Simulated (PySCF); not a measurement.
# Different ions with NCSe ligands: tetrahedral complexes compared

All values are computed with PySCF: state-averaged CASSCF of the d shell with SC-NEVPT2, spin-free X2C, triple-zeta basis on the metal and double-zeta on the ligands, mean-field spin-orbit coupling; DFT geometries.

| complex | point group | M–L / Å | L–M–L / ° | solvent |
| --- | --- | --- | --- | --- |
| [V(NCSe)4]- | C3v | 1.91 | 109 | dichloromethane |
| [Fe(NCSe)4]2- | Cs | 2.00 | 104–112 | water |
| [Mn(NCSe)4]2- | C3v | 2.06 | 109 | water |
| [Fe(NCSe)4]- | C3v | 1.92 | 109 | dichloromethane |
| [Ni(NCSe)4]2- | C1 | 1.95–1.97 | 100–127 | water |

Rank by the spin-orbit constant ζ, lowest first.
A. [V(NCSe)4]-
B. [Fe(NCSe)4]2-
C. [Ni(NCSe)4]2-
D. [Mn(NCSe)4]2-
E. [Fe(NCSe)4]-

A (180 cm⁻¹), D (304 cm⁻¹), B (397 cm⁻¹), E (427 cm⁻¹), C (643 cm⁻¹).

What are the ground states and moments?


| complex | shell | ground state (NEVPT2) | total orbital splitting (CASSCF fit) / cm⁻¹ | μeff(300 K) / μB |
| --- | --- | --- | --- | --- |
| [V(NCSe)4]- | d2 | 3A2 | 8268 | 2.80 |
| [Fe(NCSe)4]2- | d6 | 5A'' (from 5E) | 4864 | 5.15 |
| [Mn(NCSe)4]2- | d5 | 6A1 | 4211 | 5.92 |
| [Fe(NCSe)4]- | d5 | 6A1 | 6245 | 5.92 |
| [Ni(NCSe)4]2- | d8 | 3T1-like | 5399 | 3.75 |

In [V(NCSe)4]-, [Fe(NCSe)4]2-, [Mn(NCSe)4]2-, [Fe(NCSe)4]-, [Ni(NCSe)4]2- the symmetry is lower than cubic, so the total splitting isn't 10Dq alone: it holds the effect of the lower symmetry too.

Run times: 5 timed runs behind this (inputs of 13 atoms) took 93 s to 2.5 min of wall time each (median 1.7 min), on one thread of various Arm Neoverse and Intel Xeon processors. The hosts were shared with other jobs, which can slow a run.
